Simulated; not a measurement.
Reactions of C2H6OSi (`C[SiH]1CO1`).

Gas-phase electronic energies from the program, PBE0-D4/def2-TZVP geometries. CCSD(T)/CBS is the MP2 limit (def2-TZVPP, def2-QZVPP) plus CCSD(T) − MP2 in def2-TZVPP, frozen cores. This one scheme is used for every species, atoms too. Functionals use def2-TZVPP. Open shells (•) are unrestricted, without spin–orbit coupling. Spin–orbit coupling would lower the free atoms: a little for C, O, Si. def2 core potentials past Kr. Bonds to Br, Sn are less sure, by a few kJ/mol each and by 10 to 20 or more in all where they break to atoms, as the def2 sets lack core-valence functions. Scalar relativity is left out up to krypton. One conformer a species, not always the lowest.

| reaction | CCSD(T)/CBS(def2) (kJ/mol) |
| --- | --- |
| `C[SiH]1CO1` + `O[SiH]([SiH3])N[SiH3]` → `[SiH3]N[SiH]1CO1` + `C[SiH](O)[SiH3]` | -2 |
| `C[SiH]1CO1` → `C1OC[SiH2]1` | 131 |
| `C[SiH]1CO1` + `N[SiH3]` → `[SiH3]N[SiH]1CO1` + CH₄ | ? |
| `C[SiH]1CO1` → `C1C[SiH2]O1` | -39 |
| `C[SiH]1CO1` + `CO[C](=N)[SnH3]` → `[SnH3][SiH]1CO1` + `COC(C)=N` | -36 |
| `C[SiH]1CO1` → `C=C[SiH2]O` | -85 |
| `C[SiH]1CO1` + `[AlH2][BH]Cl` → `C[Si]1(Cl)CO1` + `[BH2][AlH2]` | -9 |
| `C[SiH]1CO1` → 2 C• + 6 H• + O• + Si• | 3740 |
| `C[SiH]1CO1` + `BC[O][AlH][Cl]` → `[Cl][AlH][SiH]1CO1` + `BCOC` | ? |
| `C[SiH]1CO1` + HBr → `Br[SiH]1CO1` + CH₄ | ? |

Problem. Fill in the missing values. (An estimate is asked.)

Solution. The program gave: `C[SiH]1CO1` + `N[SiH3]` → `[SiH3]N[SiH]1CO1` + CH₄: -81.5 kJ/mol; `C[SiH]1CO1` + `BC[O][AlH][Cl]` → `[Cl][AlH][SiH]1CO1` + `BCOC`: +224.9 kJ/mol; `C[SiH]1CO1` + HBr → `Br[SiH]1CO1` + CH₄: -97.3 kJ/mol.

Largest T1 diagnostic: 0.015, for `[SnH3][SiH]1CO1`.

Wall times of runs on species here (2 to 14 atoms): PBE0-D4/def2-TZVPP single point (20 runs), 0.25 to 7 s each on 2 to 4 threads, plus one NVIDIA H100 GPU for one of the runs; PBE0-D4/def2-TZVP vibrational analysis (14 runs), 1.7 s to 4 min each on 2 to 4 threads. They ran on various AMD EPYC, Arm Neoverse and Intel Xeon processors (where recorded). Some hosts and some GPUs were shared, and the program was a development build.
